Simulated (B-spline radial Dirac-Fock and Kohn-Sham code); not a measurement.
Level of theory: Dirac-Fock orbitals of the configuration average with a finite nucleus; a B-spline atomic structure program.

**Question.** This computed X-ray form factor belongs to an atom or ion in its tabulated ground configuration. Which?

```
sin θ/λ (Å⁻¹)      f₀
          0.2  42.178
         0.25  41.727
         0.35  40.562
          0.4  39.863
          0.5  38.265
          0.7  34.517
          0.8  32.506
          1.1  26.647
            2  15.999
```

**Answer.** Bi⁴⁰⁺, with 43 electrons in [Kr] 4d7. f₀ tends to the number of electrons as s goes to zero, which the first rows give only roughly, and the rate of fall reflects the nuclear charge, 83.

**Question.** This computed X-ray form factor belongs to an atom or ion in its tabulated ground configuration. Which?

```csv
sin θ/λ (Å⁻¹),f₀
0.1,36.865
0.11,36.837
0.19,36.518
0.61,32.538
1.01,26.886
1.19,24.373
1.41,21.600
2.75,11.714
3.26,9.435
```

**Answer.** Bi⁴⁶⁺, with 37 electrons in [Kr] 4d1. f₀ tends to the number of electrons as s goes to zero, which the first rows give only roughly, and the rate of fall reflects the nuclear charge, 83.

**Question.** This computed X-ray form factor belongs to an atom or ion in its tabulated ground configuration. Which?

| sin θ/λ (Å⁻¹) | f₀ |
| --- | --- |
| 0.2 | 12.761 |
| 0.35 | 12.298 |
| 0.5 | 11.650 |
| 0.6 | 11.152 |
| 0.8 | 10.088 |
| 1.1 | 8.567 |
| 1.2 | 8.117 |
| 2 | 5.510 |
| 2.5 | 4.330 |

**Answer.** Sr²⁵⁺, with 13 electrons in [Ne] 3s2 3p1. f₀ tends to the number of electrons as s goes to zero, which the first rows give only roughly, and the rate of fall reflects the nuclear charge, 38.

**Question.** This computed X-ray form factor belongs to an atom or ion in its tabulated ground configuration. Which?

```
sin θ/λ (Å⁻¹)      f₀
         0.04  58.951
         0.05  58.923
         0.09  58.750
         0.11  58.627
          0.5  51.955
         0.82  42.672
         1.72  21.225
         2.82  13.322
         4.63   7.344
```

**Answer.** Pu³⁵⁺, with 59 electrons in [Kr] 4d10 4f13. f₀ tends to the number of electrons as s goes to zero, which the first rows give only roughly, and the rate of fall reflects the nuclear charge, 94.

**Question.** This computed X-ray form factor belongs to an atom or ion in its tabulated ground configuration. Which?

| sin θ/λ (Å⁻¹) | f₀ |
| --- | --- |
| 0.06 | 46.518 |
| 0.1 | 45.689 |
| 0.21 | 41.810 |
| 0.26 | 39.567 |
| 0.53 | 27.720 |
| 1.71 | 10.646 |
| 2.74 | 5.704 |
| 5.54 | 2.466 |
| 7.01 | 1.661 |

**Answer.** Xe⁷⁺, with 47 electrons in [Kr] 4d10 5s1. f₀ tends to the number of electrons as s goes to zero, which the first rows give only roughly, and the rate of fall reflects the nuclear charge, 54.
